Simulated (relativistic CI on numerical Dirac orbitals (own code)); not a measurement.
## Charge states of polonium

These numbers are calculated, not measured: Dirac-Coulomb-Breit CI, orbitals from a KLI potential per configuration, a model potential for QED, valence Slater integrals scaled by 0.9 (own radial code, finite nucleus).

Each species is treated in one configuration, given outside its closed core. Radial values are for the open shell of highest l, unscaled and averaged over j; ζ includes the Breit term. Labels give the leading LS character, summed over repeated terms.

| Ion | Configuration | Its lowest level | LS weight (%) | ζ (cm⁻¹) | ⟨r⟩ (bohr) | ⟨r²⟩ (bohr²) | Next level | E (cm⁻¹) |
| --- | --- | --- | --- | --- | --- | --- | --- | --- |
| Po⁷²⁺ | 3s2 | 1S_0 | 100 |  |  |  |  |  |
| Po⁷³⁺ | 3s | 2S_1/2 | 100 |  | 0.1542 | 0.02726 |  |  |
| Po⁷⁴⁺ | 2s2.2p6 | 1S_0 | 100 |  |  |  |  |  |
| Po⁷⁵⁺ | 2s2.2p5 | 2P°_3/2 | 100 | 1.353e+07 | 0.05756 | 0.004071 | 2P°_1/2 | 2.0307e+07 |
| Po⁷⁶⁺ | 2s2.2p4 | 3P_2 | 67 | 1.37e+07 | 0.05724 | 0.004023 | 1S_0 | 563230 |
| Po⁷⁷⁺ | 2s2.2p3 | J = 3/2 (mixed) | 49 | 1.387e+07 | 0.05693 | 0.003977 | 4S°_3/2 | 2.0437e+07 |
| Po⁷⁸⁺ | 2s2.2p2 | 3P_0 | 68 | 1.404e+07 | 0.05662 | 0.003932 | 3P_1 | 2.0706e+07 |
| Po⁷⁹⁺ | 2s2.2p | 2P°_1/2 | 100 | 1.422e+07 | 0.05632 | 0.003889 | 2P°_3/2 | 2.1333e+07 |
| Po⁸⁰⁺ | 2s2 | 1S_0 | 100 |  |  |  |  |  |
| Po⁸¹⁺ | 2s | 2S_1/2 | 100 |  | 0.06193 | 0.004588 |  |  |
| Po⁸²⁺ | 1s2 | 1S_0 | 100 |  |  |  |  |  |

Time and hardware: 11 timed runs behind this took 0.07 to 0.09 s of wall time each (median 0.08 s), on one thread (processor not recorded).
